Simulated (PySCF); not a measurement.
# Structure elucidation problem

Molecular formula: C4H5Cl2F. Simulated spectra:

¹H NMR (600 MHz, computed): δ 7.76 (m, 1H), 6.03 (s, 1H), 1.95 (s, 3H).

¹³C{¹H} NMR (computed): δ 163.4 (CH), 129.2 (C), 84.4 (CH), 14.0 (CH3).

PySCF 2.14 calculation with coordinates at the GFN2-xTB level and NMR shieldings at PBE0/pcSseg-1/GIAO; averaged over atoms made equivalent by symmetry, fast rotation or ring inversion, single conformer, isolated molecule, non-relativistic.

Referencing at the same level of theory: TMS for ¹H and ¹³C.

Choose the structure that fits.
A. F[C@@H]1C[C@H]1C(Cl)Cl
B. FC/C=C/C(Cl)Cl
C. FC/C=C\C(Cl)Cl
D. C/C(=C\F)C(Cl)Cl

## Answers

D. 

- Rings plus π bonds: 1 (no ring in the answer).
- 4 carbon signals for 4 carbons: no two carbons are equivalent.
- Carbon types of the structure: 1 × C, 2 × CH, 1 × CH3, which accounts for all hydrogens.
- δC 163.4: alkene CH; as expected for a trigonal carbon in a double bond.
- δC 129.2: fully substituted alkene carbon; as expected for a trigonal carbon in a double bond.
- δC 84.4: allylic sp3 CH bonded to 2 Cl; 2 electronegative neighbours deshield it.
- δH 7.76: hydrogen on an alkene CH; attached to an sp2 carbon and in the plane of the double bond.
- δH 6.03: hydrogen on an allylic sp3 CH bonded to 2 Cl; its carbon carries Cl, which withdraws density.

The others: F[C@@H]1C[C@H]1C(Cl)Cl would give 5 signals for carbon-bound and other non-exchanging H, not 3; FC/C=C\C(Cl)Cl would give 4 signals for carbon-bound and other non-exchanging H, not 3; FC/C=C/C(Cl)Cl would give 4 signals for carbon-bound and other non-exchanging H, not 3.

Carbons that carry Cl, above all several Cl atoms, come out too deshielded, partly because spin–orbit coupling is missing. Splittings by ¹⁹F in the carbon and heteronuclear signals aren't shown, as no couplings were computed. Shifts are as computed. Against solution values, carbons near 30 ppm lie about +3 ppm off and those near 130 ppm about +5 ppm; carbons on Cl a further +6 ppm (rms about the fit 2.1 ppm; single classes can miss by 10 ppm). Of 1328 compounds with measured shifts, 309 miss one by over three times the rms of a fit or turn the order of signals round; such compounds aren't used in these exercises. Signals without a measured value on file couldn't be tested in this way; 1H shifts scatter by 0.2 ppm about their fit, and single ones miss by 0.5 ppm. No couplings were computed; multiplicities are counted from neighbouring protons, with m where these are inequivalent, close in shift, in a saturated or five-membered ring or joined by F or P, and br s for small geminal =CH2 splittings.

Time and hardware: 4 timed runs behind this (PBE0/pcSseg-1 NMR shielding; inputs of 12 atoms) took 14 to 33 s of wall time each, on one thread of Arm Neoverse N1 or Arm Neoverse V1 (where recorded). Some hosts were shared with other jobs, which can slow a run.
